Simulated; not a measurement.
Species: Np+. Configuration: [Rn] 5f2 6d1.5 7s0.5 7p2 (fractional occupations, a model configuration). Calculated with a radial shooting solver on a logarithmic mesh with Libxc functionals: Dirac Kohn-Sham, BLYP, spin-unpolarised, spherical densities, finite nucleus; open shells are shared between the two j in proportion to 2j + 1; Fermi nuclear charge, rms radius 5.7436 fm.

Unscreened Slater integrals over Kohn-Sham orbitals (eV). Large and small components are both included.

integral,value
"F0(7p3/2,7p3/2)",5.4936
"F2(7p3/2,7p3/2)",3.0360
"F0(7p3/2,7p1/2)",5.8053
"G2(7p3/2,7p1/2)",3.0356
"F0(7p3/2,7s1/2)",6.1646
"G1(7p3/2,7s1/2)",3.2830
"F0(7p3/2,6d5/2)",6.5391
"F2(7p3/2,6d5/2)",2.5055
"G1(7p3/2,6d5/2)",1.2910
"G3(7p3/2,6d5/2)",1.0286
"F0(7p1/2,7p1/2)",6.2091
"F0(7p1/2,7s1/2)",6.6960
"G1(7p1/2,7s1/2)",4.3907
"F0(7p1/2,6d5/2)",7.2257
"G3(7p1/2,6d5/2)",1.6014
"F0(7s1/2,7s1/2)",7.3785
"F0(7s1/2,6d5/2)",8.2093
"G2(7s1/2,6d5/2)",2.9488
"F0(6d5/2,6d5/2)",9.7915
"F2(6d5/2,6d5/2)",5.2280
"F4(6d5/2,6d5/2)",3.5056

Run time: the calculation behind this took 0.28 s of wall time on one thread (processor not recorded).
